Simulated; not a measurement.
Reactions of `CCCCC(=O)O`.

Isolated molecules relaxed with PBE0-D4/def2-TZVP; ΔE leaves out vibrations. CCSD(T)/CBS is the MP2 limit (def2-TZVPP, def2-QZVPP) plus CCSD(T) − MP2 in def2-TZVPP, frozen cores. This one scheme is used for every species. For Ga outer-core shells are correlated without core-valence functions, which leaves a few kJ/mol of doubt a bond. Scalar relativity is left out up to krypton. Each species was taken in one conformer, which may not be the lowest.

(1) Order these by ΔE at CCSD(T)/CBS, lowest first. (Estimate.)
A. `CCCCC(=O)O` + silanol → `O=C(O)O[SiH3]` + `CCCC`
B. `CCCCC(=O)O` + `C#C[SiH3]` → `C#C[SiH2]C(=O)O` + `CCCC`
C. `CCCCC(=O)O` + H₂ → propane + acetic acid
D. `CCCCC(=O)O` + `[O]1[SiH2][GaH]1` → `C[CH2][Ga]1[O][SiH2]1` + `CCC(=O)O`
E. `CCCCC(=O)O` + `C=CC(=O)O` → `C=CC(=O)OCCCC` + `O=CO`
F. `CCCCC(=O)O` + `CCC(C)C(=O)O` → `CCOC(=O)C(C)CC` + `CCC(=O)O`
G. `CCCCC(=O)O` + `CCl` → `CCCCCCl` + `O=CO`

Largest T1 diagnostic: 0.017, for `[O]1[SiH2][GaH]1`.

## Answers

(1) C (-56.2 kJ/mol), D (-35.2 kJ/mol), A (-2.8 kJ/mol), B (+8.1 kJ/mol), G (+21.6 kJ/mol), F (+31.5 kJ/mol), E (+62.9 kJ/mol).

Wall-clock times of runs on species here: PBE0-D4/def2-TZVP vibrational analysis (13 runs), 0.15 s to 3.1 min each. They ran on 2 to 4 threads of various AMD EPYC, Arm Neoverse and Intel Xeon processors (where recorded). Some shared hosts; development build.
